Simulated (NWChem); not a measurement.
|  | SMILES | formula | geometry optimised at |
|---|---|---|---|
| A | [CH3][GaH][F] | CH4FGa | PBE0/def2-SVP |
| B | N[Si](N)(O)F | SiN2H5OF | PBE0/def2-SVP |
| C | CO[SiH2]Cl | CH5ClOSi | PBE0/def2-SVP |
| D | [F][In]([F])[Cl] | InClF2 | PBE0/def2-SVP |

Task: Rank by dipole moment, lowest first, as NWChem gives it at r2SCAN0/def2-SVP; def2 core potentials past Kr. Flexible species stand in one conformer each, which need not be the lowest.

Result: D (0.95 D), B (1.25 D), C (1.56 D), A (2.67 D)
